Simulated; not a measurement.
Problem. All-electron atom: Ac66+ in [Ar] 3d5 (the NIST ground configuration). Method: scalar-relativistic Kohn-Sham, BLYP, spin-polarised, spherical densities, finite nucleus; open shells are filled with parallel spins first (spin-orbit coupling, left out, can overturn this in heavy ions); Fermi nuclear charge, rms radius 5.6697 fm; computed with a radial shooting solver on a logarithmic mesh with Libxc functionals. Some entries of the table are withheld. Estimate them.

orbital,occ.,eigenvalue (hartree),<r> (bohr)
1s up,1,-4110.914,0.01433
1s down,1,-4110.898,0.01433
2s up,1,-901.0184,0.05995
2s down,1,-899.9387,0.05989
2p up,3,-785.5178,0.05529
2p down,3,-784.6063,0.05523
3s up,1,-339.5438,0.1492
3s down,1,-338.2122,0.1494
3p up,3,(1),0.1507
3p down,3,(2),0.1510
3d up,5,-280.0445,0.1349
3d down,0,-278.4054,0.1353
4s up,0,-174.5669,0.2879
4s down,0,-174.0781,0.2888
4p up,0,-161.7021,0.2968
4p down,0,-161.2485,0.2978

Solution. 
(1) 3p up eigenvalue (hartree): -306.5095
(2) 3p down eigenvalue (hartree): -305.2034

The run behind this took 0.13 s (wall time) on one thread (processor not recorded).
